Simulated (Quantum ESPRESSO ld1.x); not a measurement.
Species: Po3+. Configuration: [Hg] 6p1.

All-electron calculation, scalar-relativistic Kohn-Sham, LDA (Slater exchange, Perdew-Zunger correlation), spin-polarised, spherical densities, point nucleus; open shells are filled with parallel spins first. Program: ld1.x of Quantum ESPRESSO 7.5.

Energy parts (hartree):
| part | energy |
|---|---|
| total | -22179.088 |
| kinetic | 25253.977 |
| electron-nucleus | -55442.230 |
| Hartree | 8399.432 |
| exchange-correlation | -390.267 |

Orbitals (lengths in bohr, moments of r in powers of bohr; <r^-3> diverges for s and p1/2; r(90%) holds 90 % of the orbital's charge):
| orbital | occ. | eigenvalue (hartree) | <1/r> | r(90%) | <r^-3> |
|---|---|---|---|---|---|
| 1s up | 1 | -3426.80 | 105.3 | 0.0285 | - |
| 1s down | 1 | -3426.80 | 105.3 | 0.0285 | - |
| 2s up | 1 | -619.407 | 24.74 | 0.102 | - |
| 2s down | 1 | -619.407 | 24.74 | 0.102 | - |
| 2p up | 3 | -528.574 | 21.53 | 0.0975 | 32560 |
| 2p down | 3 | -528.573 | 21.53 | 0.0975 | 32560 |
| 3s up | 1 | -151.136 | 9.161 | 0.248 | - |
| 3s down | 1 | -151.136 | 9.161 | 0.248 | - |
| 3p up | 3 | -125.289 | 8.237 | 0.256 | 7622 |
| 3p down | 3 | -125.288 | 8.237 | 0.256 | 7622 |
| 3d up | 5 | -99.7289 | 7.717 | 0.240 | 910.9 |
| 3d down | 5 | -99.7284 | 7.717 | 0.240 | 910.9 |
| 4s up | 1 | -35.9494 | 3.960 | 0.530 | - |
| 4s down | 1 | -35.9485 | 3.960 | 0.530 | - |
| 4p up | 3 | -27.4826 | 3.545 | 0.573 | 1903 |
| 4p down | 3 | -27.4817 | 3.545 | 0.573 | 1903 |
| 4d up | 5 | -17.9394 | 3.192 | 0.616 | 202.5 |
| 4d down | 5 | -17.9384 | 3.193 | 0.616 | 202.5 |
| 4f up | 7 | -7.45543 | 2.815 | 0.677 | 42.15 |
| 4f down | 7 | -7.45432 | 2.815 | 0.677 | 42.16 |
| 5s up | 1 | -7.40097 | 1.698 | 1.15 | - |
| 5s down | 1 | -7.39866 | 1.698 | 1.15 | - |
| 5p up | 3 | -4.97913 | 1.458 | 1.32 | 379.2 |
| 5p down | 3 | -4.97642 | 1.458 | 1.32 | 379.4 |
| 5d up | 5 | -2.29107 | 1.125 | 1.74 | 27.99 |
| 5d down | 5 | -2.28482 | 1.128 | 1.73 | 28.14 |
| 6s up | 1 | -1.63120 | 0.6674 | 2.75 | - |
| 6s down | 1 | -1.60743 | 0.6709 | 2.74 | - |
| 6p up | 1 | -1.12898 | 0.5387 | 3.37 | 51.19 |
| 6p down | 0 | -1.10110 | 0.5395 | 3.38 | 51.55 |

The highest occupied level is 6p up at -30.721 eV. The density falls to 0.001 e/bohr^3 at r = 3.67 bohr. Spin moment in Bohr magnetons: 1.

Time and hardware: the calculation behind this took 0.91 s (wall time) on one thread (processor not recorded).
